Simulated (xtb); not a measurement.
trigermane (H8Ge3), singlet, at a GFN2-xTB geometry.

xtb was given this input:
```
$ xtb mol.xyz --gfn 0 --json

# file mol.xyz
11

Ge     1.90001561     0.78760798     0.01267175
Ge     0.15905914    -0.82974910    -0.11782222
Ge    -2.05434673     0.01685078     0.10147719
H      3.27897541     0.21486417    -0.12015679
H      1.80378477     1.84519785    -1.04687745
H      1.90523439     1.54160056     1.30964904
H      0.39427060    -1.90879813     0.91539890
H      0.28126416    -1.60150252    -1.41267263
H     -2.46127627     0.90549142    -1.03640104
H     -2.24165164     0.85542957     1.33132862
H     -3.11189834    -1.04299234     0.17727632
```

Question: What is the computed total energy (xtb 6.7.1 with GFN0-xTB)?

Answer: -10.7632 Eh

Question: What partial charges in atom order does GFN0-xTB give?

Answer: Ge1 0.51, Ge2 0.41, Ge3 0.51, H4 -0.17, H5 -0.18, H6 -0.18, H7 -0.19, H8 -0.19, H9 -0.18, H10 -0.18, H11 -0.17

Question: What is the computed HOMO-LUMO gap (GFN0-xTB)?

Answer: 5.92 eV
